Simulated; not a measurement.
Computed with an electronic-structure code on PBE0-D4/def2-TZVP structures; ΔE is electronic, products minus reactants. CCSD(T)/CBS adds triple-zeta CCSD(T) − MP2 to the extrapolated MP2 energy (def2 sets, frozen cores). This one scheme is used for every species. DFT in def2-TZVPP. B3LYP here is the variant with VWN-RPA as its local correlation; programs differ in this. For Se outer-core shells are correlated without core-valence functions, which leaves a few kJ/mol of doubt a bond. Scalar relativity is left out up to krypton. Each species was taken in one conformer, which may not be the lowest.

Consider the formal exchange of groups at the Se–Si bond: `C[Se][SiH3]` + `CC#N` → `C[Se]CC#N` + SiH₄.

```json
{"level": "PBE-D4", "ΔE (kcal/mol)": "25.0", "difference from CCSD(T)/CBS": "-0.4"}
{"level": "PBE0-D4", "ΔE (kcal/mol)": "26.1", "difference from CCSD(T)/CBS": "0.7"}
{"level": "B3LYP-D4", "ΔE (kcal/mol)": "24.7", "difference from CCSD(T)/CBS": "-0.7"}
{"level": "B2PLYP", "ΔE (kcal/mol)": "25.0", "difference from CCSD(T)/CBS": "-0.4"}
{"level": "r2SCAN", "ΔE (kcal/mol)": "26.2", "difference from CCSD(T)/CBS": "0.8"}
{"level": "PBE0", "ΔE (kcal/mol)": "26.5", "difference from CCSD(T)/CBS": "1.1"}
{"level": "B3LYP", "ΔE (kcal/mol)": "25.4", "difference from CCSD(T)/CBS": "0.0"}
{"level": "HF/def2-TZVPP", "ΔE (kcal/mol)": "27.0", "difference from CCSD(T)/CBS": "1.6"}
{"level": "MP2/def2-TZVPP", "ΔE (kcal/mol)": "24.1", "difference from CCSD(T)/CBS": "-1.3"}
{"level": "SCS-MP2/def2-TZVPP", "ΔE (kcal/mol)": "23.6", "difference from CCSD(T)/CBS": "-1.8"}
{"level": "CCSD/def2-TZVPP", "ΔE (kcal/mol)": "24.4", "difference from CCSD(T)/CBS": "-1.0"}
{"level": "CCSD(T)/def2-TZVPP", "ΔE (kcal/mol)": "23.9", "difference from CCSD(T)/CBS": "-1.5"}
{"level": "MP2/def2-QZVPP", "ΔE (kcal/mol)": "25.0", "difference from CCSD(T)/CBS": "-0.4"}
{"level": "SCS-MP2/def2-QZVPP", "ΔE (kcal/mol)": "24.5", "difference from CCSD(T)/CBS": "-0.9"}
{"level": "HF/CBS(def2)", "ΔE (kcal/mol)": "26.9", "difference from CCSD(T)/CBS": "1.5"}
{"level": "MP2/CBS(def2)", "ΔE (kcal/mol)": "25.7", "difference from CCSD(T)/CBS": "0.3"}
{"level": "CCSD(T)/CBS", "ΔE (kcal/mol)": "25.4", "difference from CCSD(T)/CBS": "0"}
```

Largest T1 diagnostic among the species: 0.012.

From PBE to PBE0 (25 % exact exchange), in def2-TZVPP and without D4, ΔE moves by +1.0 kcal/mol. In def2-TZVPP, CCSD(T) changes the Hartree–Fock value by −3.1 kcal/mol (the triples alone add −0.5 kcal/mol) and MP2 changes it by −2.9 kcal/mol.

CCSD(T)/CBS has its own doubt, a few kJ/mol and more with outer-core shells, so smaller differences from it don't rank the levels.

Wall times of runs on species here (5 to 10 atoms): PBE-D4/def2-TZVPP single point (4 runs), 0.45 to 5.5 s each; PBE0-D4/def2-TZVPP single point (4 runs), 0.45 to 7 s each; PBE0-D4/def2-TZVP vibrational analysis (3 runs), 9 s to 4 min each; PBE0-D4/def2-TZVP relaxation (4 runs), 2 to 36 s each; MP2/def2-QZVPP single point (2 runs), 42 to 45 s each; CCSD(T)/def2-TZVPP single point (4 runs), 1 s to 4.2 min each. They ran on 2 to 4 threads of Arm Neoverse V1 or Intel Xeon Platinum 8488C (where recorded). Some hosts were shared with other jobs. The program was a development build.
